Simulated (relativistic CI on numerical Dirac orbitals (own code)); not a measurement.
# Level scheme of Fr³⁵⁺

Method of calculation: Dirac-Coulomb-Breit CI, orbitals from a KLI potential per configuration, model QED (radiative potential, 1s self-energy scaled to tabulated hydrogen-like ionisation energies), unscaled Slater integrals (own radial code, finite nucleus).

Configurations in the expansion (outside the closed core [Ar] 3d10): 4s²4p⁶4d¹⁰4f⁶, 4s²4p⁶4d⁹4f⁷, 4s²4p⁶4d¹⁰4f⁵5s, 4s²4p⁶4d¹⁰4f⁵5p, 4s²4p⁶4d¹⁰4f⁴5s², 4s²4p⁵4d¹⁰4f⁷, 4s²4p⁶4d¹⁰4f⁴5s5p, 4s²4p⁶4d¹⁰4f⁵6p, 4p⁶4d¹⁰4f⁸. Levels of other configurations are missing.

The lowest level is 4s²4p⁶4d¹⁰4f⁶ ⁵D0, with 44 % of that term; Hund's rules for 4s²4p⁶4d¹⁰4f⁶ give ⁷F with J = 0, of which the calculation keeps J, while another term leads.

```
No.  Configuration  Term   J  E (cm⁻¹)   %  Landé g  jj configuration (%)
  1  4s²4p⁶4d¹⁰4f⁶    ⁵D   0       0.0  44                   4f5/2^6 (90)
  2  4s²4p⁶4d¹⁰4f⁶    ⁵D   1   44747.5  47    1.494    4f5/2^5 4f7/2 (89)
  3  4s²4p⁶4d¹⁰4f⁶    ⁷F   2   75206.2  57    1.426  4f5/2^4 4f7/2^2 (49)
  4  4s²4p⁶4d¹⁰4f⁶    ⁷F   3   94666.8  59    1.382  4f5/2^4 4f7/2^2 (42)
  5  4s²4p⁶4d¹⁰4f⁶    ⁵G   6  101090.4  22    1.139    4f5/2^5 4f7/2 (82)
  6  4s²4p⁶4d¹⁰4f⁶    ⁷F   4  108133.0  54    1.355  4f5/2^4 4f7/2^2 (40)
  7  4s²4p⁶4d¹⁰4f⁶    ⁷F   0  113199.5  61           4f5/2^4 4f7/2^2 (77)
  8  4s²4p⁶4d¹⁰4f⁶    ⁷F   5  114943.3  42    1.317  4f5/2^4 4f7/2^2 (40)
  9  4s²4p⁶4d¹⁰4f⁶    ⁷F   6  140435.2  29    1.095  4f5/2^4 4f7/2^2 (72)
 10  4s²4p⁶4d¹⁰4f⁶    ³F   2  146810.1  30    0.931  4f5/2^4 4f7/2^2 (50)
 11  4s²4p⁶4d¹⁰4f⁶    ⁷F   1  147825.2  40    1.335  4f5/2^4 4f7/2^2 (57)
 12  4s²4p⁶4d¹⁰4f⁶    ³G   3  155641.6  26    0.964    4f5/2^5 4f7/2 (48)
 13  4s²4p⁶4d¹⁰4f⁶    ³H   4  166064.3  22    1.005    4f5/2^5 4f7/2 (45)
 14  4s²4p⁶4d¹⁰4f⁶    ⁵L   7  166452.0  40    1.017  4f5/2^4 4f7/2^2 (93)
 15  4s²4p⁶4d¹⁰4f⁶    ⁷F   5  167020.6  24    1.028  4f5/2^4 4f7/2^2 (44)
 16  4s²4p⁶4d¹⁰4f⁶    ⁵D   2  173300.0  44    1.240  4f5/2^4 4f7/2^2 (70)
 17  4s²4p⁶4d¹⁰4f⁶    ³M  10  183377.0  34    1.067  4f5/2^4 4f7/2^2 (91)
 18  4s²4p⁶4d¹⁰4f⁶    ⁵L   8  185049.9  38    1.042  4f5/2^4 4f7/2^2 (80)
 19  4s²4p⁶4d¹⁰4f⁶    ³H   5  185888.8  16    1.076  4f5/2^4 4f7/2^2 (69)
 20  4s²4p⁶4d¹⁰4f⁶    ⁵D   3  186797.5  22    1.104  4f5/2^4 4f7/2^2 (73)
 21  4s²4p⁶4d¹⁰4f⁶    ⁵L   6  188320.9  23    1.092  4f5/2^4 4f7/2^2 (47)
 22  4s²4p⁶4d¹⁰4f⁶    ⁵H   4  188835.1  27    1.068  4f5/2^4 4f7/2^2 (69)
 23  4s²4p⁶4d¹⁰4f⁶    ⁵G   2  195021.5  35    1.090  4f5/2^4 4f7/2^2 (72)
 24  4s²4p⁶4d¹⁰4f⁶    ⁵L   9  196926.2  42    1.075  4f5/2^4 4f7/2^2 (70)
 25  4s²4p⁶4d¹⁰4f⁶    ⁵H   4  204059.0  24    0.994  4f5/2^4 4f7/2^2 (86)
 26  4s²4p⁶4d¹⁰4f⁶    ⁵D   3  205106.8  21    1.135  4f5/2^4 4f7/2^2 (65)
 27  4s²4p⁶4d¹⁰4f⁶    ⁵I   5  207807.1  27    1.059  4f5/2^4 4f7/2^2 (83)
 28  4s²4p⁶4d¹⁰4f⁶    ⁵I   7  208260.7  23    1.093  4f5/2^4 4f7/2^2 (53)
 29  4s²4p⁶4d¹⁰4f⁶    ⁵K   6  208469.2  26    1.058  4f5/2^4 4f7/2^2 (75)
 30  4s²4p⁶4d¹⁰4f⁶    ⁵D   0  210424.4  65           4f5/2^3 4f7/2^3 (53)
 31  4s²4p⁶4d¹⁰4f⁶    ⁵G   4  216627.0  20    1.023  4f5/2^4 4f7/2^2 (61)
 32  4s²4p⁶4d¹⁰4f⁶    ⁵K   8  217666.4  26    1.042  4f5/2^4 4f7/2^2 (77)
 33  4s²4p⁶4d¹⁰4f⁶    ⁵I   6  218024.0  24    1.060  4f5/2^4 4f7/2^2 (83)
 34  4s²4p⁶4d¹⁰4f⁶    ⁵G   3  218540.7  30    1.013  4f5/2^3 4f7/2^3 (63)
 35  4s²4p⁶4d¹⁰4f⁶    ⁵K   5  220095.6  32    1.012  4f5/2^4 4f7/2^2 (45)
 36  4s²4p⁶4d¹⁰4f⁶    ⁵F   1  223121.1  43    0.615  4f5/2^3 4f7/2^3 (61)
 37  4s²4p⁶4d¹⁰4f⁶    ⁵K   7  226472.5  26    1.077  4f5/2^4 4f7/2^2 (61)
 38  4s²4p⁶4d¹⁰4f⁶    ³I   6  229043.5  22    1.082  4f5/2^4 4f7/2^2 (58)
 39  4s²4p⁶4d¹⁰4f⁶    ⁵G   2  230824.1  54    0.711  4f5/2^4 4f7/2^2 (57)
 40  4s²4p⁶4d¹⁰4f⁶    ³F   4  232040.0  30    1.115  4f5/2^4 4f7/2^2 (50)
 41  4s²4p⁶4d¹⁰4f⁶    ⁵I   8  232405.8  40    1.137  4f5/2^3 4f7/2^3 (57)
 42  4s²4p⁶4d¹⁰4f⁶    ⁵F   2  235560.0  21    1.128  4f5/2^3 4f7/2^3 (47)
 43  4s²4p⁶4d¹⁰4f⁶    ³O  10  238498.7  42    1.043  4f5/2^3 4f7/2^3 (88)
 44  4s²4p⁶4d¹⁰4f⁶    ⁵H   3  239531.6  28    0.983  4f5/2^3 4f7/2^3 (47)
 45  4s²4p⁶4d¹⁰4f⁶    ³H   5  243167.0  35    1.062  4f5/2^3 4f7/2^3 (57)
 46  4s²4p⁶4d¹⁰4f⁶    ⁵D   3  243862.5  30    1.163  4f5/2^3 4f7/2^3 (62)
 47  4s²4p⁶4d¹⁰4f⁶    ⁵H   6  249306.7  31    1.078  4f5/2^3 4f7/2^3 (67)
 48  4s²4p⁶4d¹⁰4f⁶    ⁵F   4  249800.1  23    1.097  4f5/2^3 4f7/2^3 (59)
 49  4s²4p⁶4d¹⁰4f⁶    ⁵L   9  250119.0  35    1.023  4f5/2^3 4f7/2^3 (67)
 50  4s²4p⁶4d¹⁰4f⁶    ⁵F   5  251567.3  29    1.154  4f5/2^3 4f7/2^3 (61)
 51  4s²4p⁶4d¹⁰4f⁶    ³P   1  253206.6  41    1.297  4f5/2^3 4f7/2^3 (61)
 52  4s²4p⁶4d¹⁰4f⁶    ³M   8  253619.1  38    1.013  4f5/2^3 4f7/2^3 (79)
 53  4s²4p⁶4d¹⁰4f⁶    ³I   7  256098.5  27    1.087  4f5/2^3 4f7/2^3 (56)
 54  4s²4p⁶4d¹⁰4f⁶    ⁵G   6  257056.5  30    1.091  4f5/2^3 4f7/2^3 (65)
 55  4s²4p⁶4d¹⁰4f⁶    ⁵D   4  258184.2  38    1.258  4f5/2^4 4f7/2^2 (49)
 56  4s²4p⁶4d¹⁰4f⁶    ³O  11  258210.6  67    1.030  4f5/2^3 4f7/2^3 (99)
 57  4s²4p⁶4d¹⁰4f⁶    ⁵G   5  261182.8  26    1.067  4f5/2^3 4f7/2^3 (76)
 58  4s²4p⁶4d¹⁰4f⁶    ³O  12  263086.8  59    1.044  4f5/2^3 4f7/2^3 (97)
 59  4s²4p⁶4d¹⁰4f⁶    ⁵I   7  265195.9  32    1.102  4f5/2^3 4f7/2^3 (86)
 60  4s²4p⁶4d¹⁰4f⁶    ⁵P   1  265807.5  38    1.493  4f5/2^3 4f7/2^3 (91)
 61  4s²4p⁶4d¹⁰4f⁶    ³H   4  267334.9  36    1.044  4f5/2^4 4f7/2^2 (50)
 62  4s²4p⁶4d¹⁰4f⁶    ⁵K   9  267752.4  43    1.093  4f5/2^3 4f7/2^3 (94)
 63  4s²4p⁶4d¹⁰4f⁶    ⁵H   3  270107.8  20    0.982  4f5/2^3 4f7/2^3 (66)
 64  4s²4p⁶4d¹⁰4f⁶    ³K   6  273113.4  32    1.002  4f5/2^3 4f7/2^3 (63)
 65  4s²4p⁶4d¹⁰4f⁶    ³H   4  275813.7  20    1.001  4f5/2^3 4f7/2^3 (62)
 66  4s²4p⁶4d¹⁰4f⁶    ³H   5  276962.1  24    1.062  4f5/2^3 4f7/2^3 (62)
 67  4s²4p⁶4d¹⁰4f⁶    ³M   8  277633.4  49    1.002  4f5/2^3 4f7/2^3 (89)
 68  4s²4p⁶4d¹⁰4f⁶    ³K   7  278340.6  35    1.071  4f5/2^3 4f7/2^3 (79)
 69  4s²4p⁶4d¹⁰4f⁶    ³D   2  278956.5  21    1.072  4f5/2^3 4f7/2^3 (58)
 70  4s²4p⁶4d¹⁰4f⁶    ³I   5  279618.6  27    1.070  4f5/2^4 4f7/2^2 (51)
```

Energies count from the lowest computed level. Filled j subshells are mostly left out of the jj labels.

The mean weight of the leading LS term, summed over parents, in these 70 levels is 34 %, and that of the leading jj configuration (from the same eigenvectors) 66 %, so jj coupling describes them better and the LS labels are nominal.

At this charge energies of transitions that change n are usually good to better than 1 %, and those within a shell (Δn = 0) to a few per cent. Terms inside the open d or f shell come out 10 to 20 % too wide with unscaled integrals.

LS names give the leading component of a level, which can be under half, so a name can repeat, a term be missing and a line seem to break the LS rules.

Run time: the run behind this took 23 s (wall time) on one thread (processor not recorded).
